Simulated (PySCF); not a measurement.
PySCF was given this input:
```python
from pyscf import gto, scf, dft

mol = gto.M(
    atom='''
F    -1.556998   -1.012065    0.073744
C    -0.850154    0.027100    0.006400
F    -1.490798    1.105349   -0.098398
Br    0.929460   -0.028633    0.005242
''',
    basis='6-31g',
    charge=1,
    spin=0,
    verbose=3,
)

mf = dft.RKS(mol)
mf.xc = 'pbe0'
mf.kernel()
mf.analyze()
```

What does this run give for the total energy, HOMO-LUMO gap, number of basis functions, HOMO energy, nuclear repulsion energy?


| Item | Result |
|---|---|
| total energy | -2810.5633 Eh |
| HOMO-LUMO gap | 6.06 eV |
| number of basis functions | 54 |
| HOMO energy | -16.63 eV |
| nuclear repulsion energy | 252.6302 Eh |
